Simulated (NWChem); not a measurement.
|  | SMILES | formula | geometry optimised at |
|---|---|---|---|
| A | [CH3][Ge][SiH3] | CH6GeSi, singlet | PBE-D3(BJ)/def2-SVP |
| B | [W]([OH])(=[O])([F])=[NH] | WNH2O2F | PBE-D3(BJ)/def2-SVP |
| C | C1[Si@@H](F)N=CO1 | C2H4FNOSi | PBE0/def2-SVP |
| D | O=C[Si](O)(O)O | CH4O4Si | B3LYP/6-31G* (spherical d) |

Question: Rank by dipole moment, lowest first, as NWChem gives it at PW91/def2-SVP; def2 core potentials past Kr. Flexible species stand in one conformer each, which need not be the lowest.

Answer: A (1.18 D), D (1.65 D), C (2.27 D), B (3.14 D)
